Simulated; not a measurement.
Reactions of BCl$_{2}$F$_{3}$Si (`F[Si](F)(F)B(Cl)Cl`).

Gas-phase electronic energies from the program, PBE0-D4/def2-TZVP geometries. CCSD(T)/CBS is the MP2 limit (def2-TZVPP, def2-QZVPP) plus CCSD(T) − MP2 in def2-TZVPP, frozen cores. This one scheme is used for every species. For Br outer-core shells are correlated without core-valence functions, which leaves a few kJ/mol of doubt a bond. Scalar relativity is left out up to krypton. Each species was taken in one conformer, which may not be the lowest.

| reaction | CCSD(T)/CBS(def2) (kJ/mol) |
| --- | --- |
| `F[Si](F)(F)B(Cl)Cl` + `N=C=O` → `O=C=N[Si](F)(F)F` + `ClBCl` | -125 |
| `F[Si](F)(F)B(Cl)Cl` + HBr → `F[Si](F)(F)Br` + `ClBCl` | -111 |
| `F[Si](F)(F)B(Cl)Cl` + H₂S → `F[Si](F)(F)S` + `ClBCl` | -81 |
| `F[Si](F)(F)B(Cl)Cl` + CH₄ → `CB(Cl)Cl` + `F[SiH](F)F` | -35 |
| `F[Si](F)(F)B(Cl)Cl` + `OCC(F)(F)F` → `FC(F)(F)COB(Cl)Cl` + `F[SiH](F)F` | ? |

**Question.** Fill in the missing values. (Best estimate.)

**Answer.** Computed: `F[Si](F)(F)B(Cl)Cl` + `OCC(F)(F)F` → `FC(F)(F)COB(Cl)Cl` + `F[SiH](F)F`: -149.5 kJ/mol.

Largest T1 diagnostic: 0.018, for `N=C=O`.

Wall times of runs on species here: PBE0-D4/def2-TZVP vibrational analysis (13 runs), 1.7 s to 3.4 min each. They ran on 2 to 4 threads of various AMD EPYC and Arm Neoverse processors (where recorded), plus one NVIDIA H100 GPU for one of the runs. Some shared hosts and GPUs; development build.
